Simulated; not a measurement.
The numbers below are computed, except where a source is named.
No39+, configuration [Kr] 4d10 4f14 5s2 5p1 (the NIST ground configuration).

Level of theory: scalar-relativistic Kohn-Sham, BLYP, spin-polarised, spherical densities, finite nucleus; open shells are filled with parallel spins first (spin-orbit coupling, left out, can overturn this in heavy ions); Fermi nuclear charge, rms radius 5.9 fm (estimated from 0.836 A^(1/3) + 0.57 fm) (a radial shooting solver on a logarithmic mesh with Libxc functionals).

Energy parts (eV):
| part | energy |
|---|---|
| total | -973495.52 |
| kinetic | 1207599.53 |
| electron-nucleus | -2432023.94 |
| Hartree | 265016.10 |
| exchange-correlation | -14087.22 |

Orbitals (lengths in bohr, moments of r in powers of bohr):
[
 {"orbital": "1s up", "occ.": "1", "eigenvalue (eV)": "-151326.4", "<1/r>": "149.8", "<r^2>": "0.0001927"},
 {"orbital": "1s down", "occ.": "1", "eigenvalue (eV)": "-151325.9", "<1/r>": "149.8", "<r^2>": "0.0001927"},
 {"orbital": "2s up", "occ.": "1", "eigenvalue (eV)": "-30577.99", "<1/r>": "35.41", "<r^2>": "0.002836"},
 {"orbital": "2s down", "occ.": "1", "eigenvalue (eV)": "-30577.73", "<1/r>": "35.41", "<r^2>": "0.002836"},
 {"orbital": "2p up", "occ.": "3", "eigenvalue (eV)": "-24622.28", "<1/r>": "27.64", "<r^2>": "0.002703"},
 {"orbital": "2p down", "occ.": "3", "eigenvalue (eV)": "-24621.91", "<1/r>": "27.64", "<r^2>": "0.002703"},
 {"orbital": "3s up", "occ.": "1", "eigenvalue (eV)": "-8939.327", "<1/r>": "12.91", "<r^2>": "0.01818"},
 {"orbital": "3s down", "occ.": "1", "eigenvalue (eV)": "-8939.028", "<1/r>": "12.91", "<r^2>": "0.01818"},
 {"orbital": "3p up", "occ.": "3", "eigenvalue (eV)": "-7321.036", "<1/r>": "10.78", "<r^2>": "0.02041"},
 {"orbital": "3p down", "occ.": "3", "eigenvalue (eV)": "-7320.718", "<1/r>": "10.78", "<r^2>": "0.02041"},
 {"orbital": "3d up", "occ.": "5", "eigenvalue (eV)": "-6141.316", "<1/r>": "9.860", "<r^2>": "0.01714"},
 {"orbital": "3d down", "occ.": "5", "eigenvalue (eV)": "-6141.006", "<1/r>": "9.860", "<r^2>": "0.01714"},
 {"orbital": "4s up", "occ.": "1", "eigenvalue (eV)": "-3327.672", "<1/r>": "5.720", "<r^2>": "0.08077"},
 {"orbital": "4s down", "occ.": "1", "eigenvalue (eV)": "-3327.139", "<1/r>": "5.720", "<r^2>": "0.08076"},
 {"orbital": "4p up", "occ.": "3", "eigenvalue (eV)": "-2793.634", "<1/r>": "4.894", "<r^2>": "0.09639"},
 {"orbital": "4p down", "occ.": "3", "eigenvalue (eV)": "-2793.036", "<1/r>": "4.895", "<r^2>": "0.09633"},
 {"orbital": "4d up", "occ.": "5", "eigenvalue (eV)": "-2339.297", "<1/r>": "4.436", "<r^2>": "0.1022"},
 {"orbital": "4d down", "occ.": "5", "eigenvalue (eV)": "-2338.617", "<1/r>": "4.437", "<r^2>": "0.1021"},
 {"orbital": "4f up", "occ.": "7", "eigenvalue (eV)": "-1892.796", "<1/r>": "4.120", "<r^2>": "0.09228"},
 {"orbital": "4f down", "occ.": "7", "eigenvalue (eV)": "-1892.128", "<1/r>": "4.122", "<r^2>": "0.09214"},
 {"orbital": "5s up", "occ.": "1", "eigenvalue (eV)": "-1644.805", "<1/r>": "2.901", "<r^2>": "0.2827"},
 {"orbital": "5s down", "occ.": "1", "eigenvalue (eV)": "-1641.365", "<1/r>": "2.906", "<r^2>": "0.2822"},
 {"orbital": "5p up", "occ.": "1", "eigenvalue (eV)": "-1442.342", "<1/r>": "2.563", "<r^2>": "0.3375"},
 {"orbital": "5p down", "occ.": "0", "eigenvalue (eV)": "-1438.512", "<1/r>": "2.565", "<r^2>": "0.3374"}
]

The highest occupied level is 5p up at -1442.3 eV. Summed over all electrons, <r^2> = 4.307 bohr^2, which gives a Langevin (diamagnetic) susceptibility term of -3.41 x 10^-6 cm^3/mol. The density falls to 0.001 e/bohr^3 at r = 1.17 bohr. The electron density at the nucleus is 1.638e+07 e/bohr^3 (large components only). The spin density at the nucleus is -105.51 e/bohr^3 (1s -31.56, 2s 11.30, 3s 12.27, 4s -0.39, 5s -97.13). Spin moment in Bohr magnetons: 1. For comparison, the ionisation energy in NIST's Atomic Spectra Database is 1550 eV (theoretical). In exact Kohn-Sham theory the highest level is minus the ionisation energy, but local and semilocal functionals leave it too shallow, through self-interaction and a potential that decays too fast; potentials with the right tail come closer.

The run behind this took 0.31 s (wall time) on one thread (processor not recorded).
